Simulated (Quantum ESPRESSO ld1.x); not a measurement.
Species: U VII. Configuration: [Rn]. All-electron calculation, scalar-relativistic Kohn-Sham, LDA (Slater exchange, Perdew-Zunger correlation), spin-polarised, spherical densities, point nucleus. Program: ld1.x of Quantum ESPRESSO 7.5.

X-ray form factor f0, the Fourier transform of the density (f0(0) = 86):

sin(theta)/lambda (1/angstrom)  f0 (electrons)
0.05                                    85.267
0.1                                     83.184
0.15                                    80.064
0.2                                     76.314
0.25                                    72.328
0.3                                     68.405
0.4                                     61.340
0.5                                     55.423
0.6                                     50.345
0.8                                     41.896
1                                       35.354
1.25                                    29.130
1.5                                     24.256
2                                       17.622

Timing: the run behind this took 0.92 s on one thread (processor not recorded).
